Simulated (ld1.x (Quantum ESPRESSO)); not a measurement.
Configuration tests for copper (ultrasoft)

ld1.x (Quantum ESPRESSO) 7.5 input, shortened:

```
&input
   title='Cu', zed=29., rel=1, dft='PBE', iswitch=3,
   config='[Ar] 3d10 4s0 4p0'
 /
 &inputp
   pseudotype=3, tm=.true., lloc=-1, rcloc=0.95,
   nlcc=.false.,
   which_augfun='PSQ', rmatch_augfun_nc=.true.
 /
6
3S  1  0   2.00   0.00  0.95  1.20  0.0
4S  2  0   0.00   0.00  0.95  1.20  0.0
3P  2  1   6.00   0.00  1.15  1.50  0.0
4P  3  1   0.00   0.00  1.15  1.50  0.0
3D  3  2  10.00   0.00  1.10  1.30  0.0
3D  3  2   0.00  -0.05  1.10  1.30  0.0
 &test
   configts(1)='3s2 3p6 3d10 4s0 4p0'
 /
```

Energies are relative to the spin-unpolarised reference configuration 3s2 3p6 3d10 4s0 4p0; without spin polarisation the order of configurations can differ from experiment.

Its overlap operator is not positive definite in a basis up to 400 Ry (lowest eigenvalue p -4.63), so the file is unfit for use: the generalised eigenproblem breaks down once the basis is large enough, and its test numbers describe a broken file.

```
valence configuration  charge  ΔE all-electron (eV)  error AE − PS (meV)
 3s2 3p6 3d10 4s1 4p0       0                -8.148                 -1.3
  3s2 3p6 3d9 4s0 4p0      +2                21.332                  -22
  3s2 3p6 3d8 4s0 4p0      +3                60.352                 -176
  3s2 3p6 3d9 4s2 4p0       0                -6.178                  -35
  3s2 3p6 3d7 4s0 4p0      +4               120.061                 -724
 3s2 3p5 3d10 4s1 4p0      +1                71.387                  -62
  3s2 3p6 3d9 4s1 4p0      +1                 3.430                  -27
```

Levels in the configuration 3s2 3p6 3d9 4s0 4p0:

```tsv
level	all-electron (eV)	pseudo (eV)
3s	-140.286	-140.390
3p	-97.619	-97.710
3d	-29.628	-29.687
```

The ghost test of this file was not conclusive.

Run time: the calculation behind this took 3.5 s of wall time on one thread (processor not recorded).
